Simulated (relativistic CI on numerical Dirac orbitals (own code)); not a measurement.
Computed by Dirac-Coulomb-Breit CI, separate exchange-only KLI orbitals for each configuration, QED by a radiative potential, unscaled Slater integrals (own radial code, finite nucleus).

Configuration list (outside the closed core 1s2): 2s²2p³, 2s2p⁴, 2p⁵, 2s²2p²3s, 2s²2p²3p, 2s²2p²3d, 2p⁴3s, 2p⁴3p, 2p⁴3d, 2s2p³3s, 2s2p³3p, 2s2p³3d, 2s²2p²4s, 2s²2p²4p, 2s²2p²4d, 2s²2p²4f, 2s²2p3s², 2s²2p3s3p, 2s²2p3s3d, 2s²2p²5s, 2s²2p3p², 2s²2p²5p, 2s²2p²5d, 2s²2p²5f, 2s²2p²5g, 2s²2p3p3d, 2s2p³4s, 2s2p²3s², 2s²2p3d², 2s2p³4p, 2s2p³4d, 2s2p³4f, 2s2p²3s3p, 2s2p²3s3d, 2s2p²3p², 2s2p²3p3d. Levels of other configurations are missing.

At this charge energies of transitions that change n are usually good to better than 1 %, and those within a shell (Δn = 0) to a few per cent.

Outline of the computed level scheme of Fm XCIV. Lowest level of each configuration: 2s²2p³ ²P°3/2 at 0.0 eV; 2s2p⁴ ⁴P5/2 at 6602.0 eV; 2p⁵ ²P°3/2 at 13484.0 eV; 2s²2p²3s ⁴P1/2 at 15711.6 eV; 2s²2p²3p ²P°1/2 at 15886.6 eV; 2s²2p²3d ²D3/2 at 17803.7 eV; 2s2p³3s ⁴P°5/2 at 22293.8 eV; 2s2p³3p ²D5/2 at 22480.5 eV; 2s²2p²4s ⁴P1/2 at 23103.2 eV.

Some strong electric-dipole decays among the lowest 44 levels: 2s²2p²3d ²D5/2 → 2s²2p³ ²P°3/2 (5.2e+15 s⁻¹); 2s2p³3p ²P1/2 → 2s²2p³ ²P°3/2 (2.1e+15 s⁻¹); 2s2p³3p ²D5/2 → 2s²2p³ ²P°3/2 (2.1e+15 s⁻¹); 2s2p³3p ²D3/2 → 2s²2p³ ²P°3/2 (1.3e+15 s⁻¹); 2s²2p²3s ⁴P1/2 → 2s²2p³ ²P°3/2 (1.2e+15 s⁻¹); 2s²2p²3s ²P1/2 → 2s²2p³ ⁴S°3/2 (9.8e+14 s⁻¹); 2s²2p²3d ²D3/2 → 2s²2p³ ²P°3/2 (8.9e+14 s⁻¹); 2s2p³3s ²P°3/2 → 2s2p⁴ ⁴P5/2 (8.8e+14 s⁻¹).

LS names give the leading component of a level, which can be under half, so a name can repeat, a term be missing and a line seem to break the LS rules.

Time and hardware: the run behind this needed 2.8 s of wall time on one thread (processor not recorded).
